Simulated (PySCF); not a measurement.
Isomers of C6H12F2Si.

All values: PBE0/pcSseg-1 (PySCF) at GFN2-xTB geometries, gas phase, one conformer each.

(1) Rank by the highest Hirshfeld charge on any atom, lowest value first.
A. `[CH3:1][C@@:2]1([F:3])[CH2:4][CH2:5][CH2:6][Si@H:7]([F:8])[CH2:9]1` with C1–C2–C4–C5 60°, C2–C4–C5–C6 68°, C4–C5–C6–Si7 -53°, C5–C6–Si7–F8 156°
B. `[CH3:1][CH:2]([CH3:3])[C@H:4]([SiH3:5])/[C:6]([F:7])=[CH:8]/[F:9]` with C1–C2–C4–Si5 -60°, C2–C4–C6–F7 59°
C. `[CH3:1][C@@:2]1([F:3])[CH2:4][C@@H:5]([F:6])[CH2:7][CH2:8][SiH2:9]1` with C1–C2–C4–C5 -176°, C2–C4–C5–F6 172°, C4–C5–C7–C8 70°, C5–C7–C8–Si9 -58°

(2) Rank by the lowest Hirshfeld charge on any atom, highest value first.
A. `[CH3:1][C@@H:2]([F:3])/[CH:4]=[CH:5]\[C@H:6]([F:7])[CH2:8][SiH3:9]` with C1–C2–C4–C5 179°, C4–C5–C6–F7 -144°, C5–C6–C8–Si9 175°
B. `[F:1][C@@H:2]1[CH2:3][CH2:4][CH2:5][C@@:6]([F:7])([SiH3:8])[CH2:9]1` with F1–C2–C3–C4 -178°, C2–C3–C4–C5 57°, C3–C4–C5–C6 -58°, C4–C5–C6–F7 171°
C. `[CH3:1][C@@:2]1([F:3])[CH2:4][C@@H:5]([F:6])[CH2:7][CH2:8][SiH2:9]1` with C1–C2–C4–C5 -176°, C2–C4–C5–F6 172°, C4–C5–C7–C8 70°, C5–C7–C8–Si9 -58°
D. `[CH3:1][C@@:2]1([F:3])[CH2:4][CH2:5][CH2:6][Si@H:7]([F:8])[CH2:9]1` with C1–C2–C4–C5 60°, C2–C4–C5–C6 68°, C4–C5–C6–Si7 -53°, C5–C6–Si7–F8 156°

(3) Rank by the lowest IAO charge on any atom, lowest value first.
A. `[CH3:1][C@@:2]1([F:3])[CH2:4][CH2:5][CH2:6][Si@H:7]([F:8])[CH2:9]1` with C1–C2–C4–C5 60°, C2–C4–C5–C6 68°, C4–C5–C6–Si7 -53°, C5–C6–Si7–F8 156°
B. `[CH3:1][C@@:2]1([F:3])[CH2:4][C@@H:5]([F:6])[CH2:7][CH2:8][SiH2:9]1` with C1–C2–C4–C5 -176°, C2–C4–C5–F6 172°, C4–C5–C7–C8 70°, C5–C7–C8–Si9 -58°
C. `[CH3:1][CH2:2][CH2:3][Si@@H:4]([F:5])[CH2:6]/[CH:7]=[CH:8]/[F:9]` with C1–C2–C3–Si4 66°, C2–C3–Si4–F5 49°, C3–Si4–C6–C7 63°, Si4–C6–C7–C8 -110°
D. `[F:1][C@@H:2]1[CH2:3][CH2:4][CH2:5][C@@:6]([F:7])([SiH3:8])[CH2:9]1` with F1–C2–C3–C4 -178°, C2–C3–C4–C5 57°, C3–C4–C5–C6 -58°, C4–C5–C6–F7 171°
E. `[CH3:1][CH:2]([CH3:3])[C@H:4]([SiH3:5])/[C:6]([F:7])=[CH:8]/[F:9]` with C1–C2–C4–Si5 -60°, C2–C4–C6–F7 59°
F. `[CH3:1][CH2:2]/[C:3](=[CH:4]/[SiH2:5][CH2:6][F:7])[CH2:8][F:9]` with C1–C2–C3–C4 -92°, C3–C4–Si5–C6 175°, C4–Si5–C6–F7 56°, C2–C3–C8–F9 -167°

Answers

(1) B (+0.306 e), C (+0.330 e), A (+0.445 e).

(2) B (-0.121 e), C (-0.156 e), A (-0.167 e), D (-0.212 e).

(3) A (-0.587 e), C (-0.562 e), B (-0.540 e), F (-0.457 e), E (-0.418 e), D (-0.338 e).

All values together:

```csv
SMILES,μ (D),HOMO (eV),LUMO (eV),lowest IAO charge (e),highest IAO charge (e),lowest Hirshfeld charge (e),highest Hirshfeld charge (e)
C[C@@H](F)/C=C\[C@H](F)C[SiH3],2.29,-7.82,-0.48,-0.548 (C),+0.604 (Si),-0.167 (C),+0.312 (Si)
C[C@@]1(F)CCC[Si@H](F)C1,2.31,-8.36,0.43,-0.587 (C),+1.210 (Si),-0.212 (F),+0.445 (Si)
CCC[Si@@H](F)C/C=C/F,0.76,-7.10,0.10,-0.562 (C),+1.210 (Si),-0.210 (F),+0.446 (Si)
C[C@@]1(F)C[C@@H](F)CC[SiH2]1,2.13,-7.93,0.76,-0.540 (C),+0.730 (Si),-0.156 (C),+0.330 (Si)
F[C@@H]1CCC[C@@](F)([SiH3])C1,2.22,-8.27,0.47,-0.338 (F),+0.576 (Si),-0.121 (F),+0.303 (Si)
CC(C)[C@H]([SiH3])/C(F)=C/F,2.80,-6.98,0.34,-0.418 (C),+0.589 (Si),-0.122 (C),+0.306 (Si)
CC/C(=C/[SiH2]CF)CF,2.95,-7.45,-0.39,-0.457 (C),+0.758 (Si),-0.158 (C),+0.308 (Si)
```

Conformers: `[CH3:1][C@@H:2]([F:3])/[CH:4]=[CH:5]\[C@H:6]([F:7])[CH2:8][SiH3:9]` with C1–C2–C4–C5 179°, C4–C5–C6–F7 -144°, C5–C6–C8–Si9 175°; `[CH3:1][C@@:2]1([F:3])[CH2:4][CH2:5][CH2:6][Si@H:7]([F:8])[CH2:9]1` with C1–C2–C4–C5 60°, C2–C4–C5–C6 68°, C4–C5–C6–Si7 -53°, C5–C6–Si7–F8 156°; `[CH3:1][CH2:2][CH2:3][Si@@H:4]([F:5])[CH2:6]/[CH:7]=[CH:8]/[F:9]` with C1–C2–C3–Si4 66°, C2–C3–Si4–F5 49°, C3–Si4–C6–C7 63°, Si4–C6–C7–C8 -110°; `[CH3:1][C@@:2]1([F:3])[CH2:4][C@@H:5]([F:6])[CH2:7][CH2:8][SiH2:9]1` with C1–C2–C4–C5 -176°, C2–C4–C5–F6 172°, C4–C5–C7–C8 70°, C5–C7–C8–Si9 -58°; `[F:1][C@@H:2]1[CH2:3][CH2:4][CH2:5][C@@:6]([F:7])([SiH3:8])[CH2:9]1` with F1–C2–C3–C4 -178°, C2–C3–C4–C5 57°, C3–C4–C5–C6 -58°, C4–C5–C6–F7 171°; `[CH3:1][CH:2]([CH3:3])[C@H:4]([SiH3:5])/[C:6]([F:7])=[CH:8]/[F:9]` with C1–C2–C4–Si5 -60°, C2–C4–C6–F7 59°; `[CH3:1][CH2:2]/[C:3](=[CH:4]/[SiH2:5][CH2:6][F:7])[CH2:8][F:9]` with C1–C2–C3–C4 -92°, C3–C4–Si5–C6 175°, C4–Si5–C6–F7 56°, C2–C3–C8–F9 -167°.

Time and hardware: 7 timed runs behind this (PBE0/pcSseg-1 NMR shielding; inputs of 21 atoms) needed 44 s to 1.7 min of wall time each (median 50 s), on one thread of various Arm Neoverse processors. The hosts were shared, so the times are rough.
